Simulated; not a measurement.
Calculated with an electronic-structure code (gas phase, PBE0-D4/def2-TZVP geometries, no zero-point term in ΔE). CCSD(T)/CBS is the MP2 limit (def2-TZVPP, def2-QZVPP) plus CCSD(T) − MP2 in def2-TZVPP, frozen cores. This one scheme is used for every species. DFT in def2-TZVPP. Close contacts that the SMILES don't draw, and that count in the energies: S···B 2.17 Å in `BC=S`.

Reaction (formal exchange of groups at a B–C bond): `BC=S` + `FC1C=C1` → `BC1(F)C=C1` + `C=S`

```
         level  ΔE (kcal/mol)
   LDA (SPW92)           10.5
       PBE0-D4            6.2
    r2SCANh-D4            6.2
      BHLYP-D4            1.3
       ωB97X-V            2.8
       LC-ωPBE            4.4
MP2/def2-TZVPP            4.1
CCSD/CBS(def2)            1.6
```

**Question.** What does CCSD(T)/CBS give? (An estimate is asked.)

**Answer.** Computed: +2.9 kcal/mol. The listed levels differ from it by 7.6, 3.3, 3.3, -1.6, -0.1, 1.5, 1.2, -1.3 kcal/mol.

Largest T1 diagnostic among the species: 0.021, so the coupled-cluster value is less sure than usual.

From BLYP to BHLYP (50 % exact exchange), in def2-TZVPP and without D4, ΔE moves by −2.5 kcal/mol. In def2-TZVPP, CCSD(T) changes the Hartree–Fock value by +5.8 kcal/mol (the triples alone add +1.3 kcal/mol) and MP2 changes it by +7.0 kcal/mol.

CCSD(T)/CBS has its own doubt, a few kJ/mol and more with outer-core shells, so smaller differences from it don't rank the levels.

Wall times of runs on species here (4 to 9 atoms): PBE0-D4/def2-TZVPP single point (4 runs), 0.6 to 2.7 s each; r2SCANh-D4/def2-TZVPP single point (4 runs), 1.3 to 4.3 s each; MP2/def2-QZVPP single point (2 runs), 11 to 20 s each; CCSD(T)/def2-QZVPP single point (2 runs), 19 s to 3.9 min each. They ran on 2 threads of various Arm Neoverse and Intel Xeon processors. The hosts were shared with other jobs. The program was a development build.
